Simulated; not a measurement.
# Reading a saddle point

A first-order saddle point of CH$_{6}$AlFS, closed shell, PBE0-D4/def2-TZVP, with one imaginary mode of 919i cm⁻¹:

```
10
angstrom
Al -0.0653 -0.4104 0.3533
H -1.3946 -1.0387 -0.4998
C 1.5064 -0.0508 -0.7160
F -0.0404 -1.0670 1.8748
H -1.7804 0.0553 -0.2360
S -1.5786 1.4619 0.4464
H 1.2411 0.4233 -1.6649
H 2.0516 -0.9705 -0.9450
H 2.1907 0.6182 -0.1867
H -2.1307 0.9785 1.5737
```

Basis: def2-TZVPP and def2-QZVPP; cores frozen in the correlated methods. Extrapolation: Hartree–Fock as exp(−7.88 √X), correlation as X^−2.97.

Question: Which contacts change along the imaginary mode, and what lies on either side? (Judge from chemistry; the calculation decides.)

Answer: By the calculation: The step is CH₄AlF ([CH3][AlH][F]) + H₂S → CH₄AlFS ([CH3][Al]([F])[SH]) + H₂, with the molecules in contact on both sides. Shortening one way: Al1–S6, H2–H5; lengthening the same way: Al1–H2, H5–S6.
```csv
pair,one side (Å),saddle (Å),other side (Å)
Al1–S6,2.58,2.41,2.18
H2–H5,3.07,1.19,0.75
Al1–H2,1.59,1.70,2.45
H5–S6,1.34,1.58,3.18
```

Question: Which side is lower, and how far does the saddle lie above each? (Judge from chemistry; the value comes from the calculation.)

Answer: Computed: The side with Al1–S6, H2–H5 short is lower by 13.42 kcal/mol; the saddle lies 28.73 kcal/mol above it and 15.31 kcal/mol above the other (CCSD(T) at an estimated basis limit (MP2 extrapolated from triple and quadruple zeta, plus CCSD(T) − MP2 in triple zeta); electronic energies).

T1 diagnostic: at most 0.012.

Exchanges of this kind with a chalcogen hydride build sulfide and selenide films.

Labels in which every atom is bracketed show which atoms are joined, not bond orders.

For scale, one of the runs: CCSD(T)/def2-TZVPP, 230 basis functions (an equivalent command: `dft run in.yaml --threads 4`). Time: 84 s of wall clock on 4 CPU threads; the host was shared. Peak host memory: 3.8 GiB.
